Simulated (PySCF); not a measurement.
Geometry (Å), atoms numbered from 1 in this order:
```xyz
4

Cu   -0.0082    0.0071   -0.6395
C     0.0017   -0.0007    1.1811
O     0.0142   -0.0121    2.3104
Br   -0.0077    0.0056   -2.8520
```

Geometry: PBE0-D3(BJ)/def2-SVP; GIAO absolute shieldings from PySCF 2.14.0 with density-fitted response routines, gas phase, non-relativistic, averaged over equivalent atoms.

At PBE0/pcSseg-1 (pcSseg-2 on Cu) (148 basis functions, 14 s wall time on 1 thread of an Arm Neoverse V1, shared host):
```
atoms  σ (ppm)
  Cu1    862.3
   C2     15.2
   O3    -34.9
  Br4   2809.1
```

Predict the values at PBE/pcSseg-1 (pcSseg-2 on Cu) on the same geometry.

## Answers


| atoms | σ at PBE/pcSseg-1 (pcSseg-2 on Cu) | change |
| --- | --- | --- |
| Cu1 | 620.5 | -241.8 |
| C2 | 25.8 | +10.6 |
| O3 | -13.0 | +21.9 |
| Br4 | 2637.5 | -171.6 |

The largest change is at Cu1 (Cu bonded to C, Br). Cost: 148 basis functions, 17 s wall time on 1 thread of an Arm Neoverse V1, shared host.

Relativistic effects, spin–orbit coupling among them, are left out; they matter for Br and for the light atoms bonded to it.
